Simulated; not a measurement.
Values are calculated unless marked as measured or tabulated.
Correlation energies from several functionals, in hartree. Species: Ac29+ [Kr] 4d10 4f14; Ni25+ [He] 2s1. Level of theory: non-relativistic Kohn-Sham, exchange-only PBE, spin-polarised, spherical densities, point nucleus (a radial shooting solver on a logarithmic mesh with Libxc functionals). Every spin shell is full or empty, so the densities are truly spherical. Functionals are evaluated on that one density, not self-consistently.

[
 {"functional": "PW92", "Ac29+": "-7.2609", "Ni25+": "-0.31983"},
 {"functional": "Wigner", "Ac29+": "-3.3289", "Ni25+": "-0.11891"},
 {"functional": "PBE", "Ac29+": "-4.0486", "Ni25+": "-0.058847"},
 {"functional": "PBEsol", "Ac29+": "-4.5353", "Ni25+": "-0.077736"},
 {"functional": "PW91", "Ac29+": "-4.4037", "Ni25+": "-0.085615"},
 {"functional": "revTPSS", "Ac29+": "-4.0700", "Ni25+": "-0.059194"},
 {"functional": "SCAN", "Ac29+": "-4.0334", "Ni25+": "-0.062088"},
 {"functional": "Tao-Mo", "Ac29+": "-3.9670", "Ni25+": "-0.041626"}
]

Of two timed runs behind this, the shorter took 0.07 s of wall time and the longer 0.21 s, on one thread (processor not recorded).
